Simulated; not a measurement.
Reactions of C2H7BOS (`CCOBS`).

Isolated molecules relaxed with PBE0-D4/def2-TZVP; ΔE leaves out vibrations. CCSD(T)/CBS is the MP2 limit (def2-TZVPP, def2-QZVPP) plus CCSD(T) − MP2 in def2-TZVPP, frozen cores. This one scheme is used for every species. DFT in def2-TZVPP. Elements past krypton have def2 core potentials. For In, Se outer-core shells are correlated without core-valence functions, which leaves a few kJ/mol of doubt a bond. Scalar relativity is left out up to krypton. Each species was taken in one conformer, which may not be the lowest.

| reaction | ωB97X-V (kJ/mol) | CCSD/CBS(def2) (kJ/mol) | CCSD(T)/CBS(def2) (kJ/mol) |
| --- | --- | --- | --- |
| `CCOBS` + `FC1(S)CO1` → `CSC1(F)CO1` + `COBS` | 11 | 12 | 11 |
| `CCOBS` + `[SiH3]OBCl` → `[SiH3]OBS` + `CCOBCl` | 6 | 6 | 6 |
| `CCOBS` + `C[O][InH2]` → `COBS` + `CC[O][InH2]` | 4 | 3 | 3 |
| `CCOBS` + `CBO` → `CBOCC` + `OBS` | 1 | 1 | 1 |
| `CCOBS` + `C[CH2][In]([F])[F]` → `CCBS` + `CC[O][In]([F])[F]` | 108 | 110 | 107 |
| `CCOBS` + `FC(F)[SiH3]` → `CCOBF` + `FC([SiH3])S` | -93 | -102 | -102 |
| `CCOBS` + `FC(F)Cl` → `SBCl` + `CCOC(F)F` | -4 | -3 | -2 |
| `CCOBS` + `C=C[SiH2]O` → `CCOBO` + `C=C[SiH2]S` | -32 | -32 | -31 |
| `CCOBS` + `NCBO` → `COBCN` + `COBS` | 77 | 80 | 82 |
| `CCOBS` + `FB[SeH]` → `CC[Se]BF` + `OBS` | -33 | -38 | -41 |

Largest T1 diagnostic: 0.017, for `C[O][InH2]`.

Wall times of runs on species here (5 to 14 atoms): PBE0-D4/def2-TZVPP single point (28 runs), 0.85 to 5.5 s each; PBE0-D4/def2-TZVP vibrational analysis (23 runs), 20 s to 5.3 min each. They ran on 2 to 4 threads of various AMD EPYC, Arm Neoverse and Intel Xeon processors (where recorded). Some hosts were shared, and the program was a development build.
